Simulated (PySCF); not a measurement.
The same groups moved round the core (silole methyl). Isolated molecules, 0 K electronic values unless said otherwise. Strings in code marks are SMILES.

Method: PBE0-D3(BJ)/def2-TZVP run with PySCF. All candidates: neutral, multiplicity 1. Delta-SCF ions had no search for a lower state. 

```json
{
 "dipole_moment": "0.62 D",
 "vertical ionisation energy (Delta-SCF)": "8.57 eV",
 "LUMO": "-1.42 eV"
}
```

**Question.** Which member has these values?
(A) `C[SiH]1C=CC=C1`
(B) `CC1=C[SiH2]C=C1`
(C) `CC1=CC=C[SiH2]1`

**Answer.** A, `C[SiH]1C=CC=C1`. The others give `CC1=C[SiH2]C=C1`: 1.21 D, 8.51 eV, -1.35 eV; `CC1=CC=C[SiH2]1`: 0.69 D, 8.36 eV, -1.37 eV
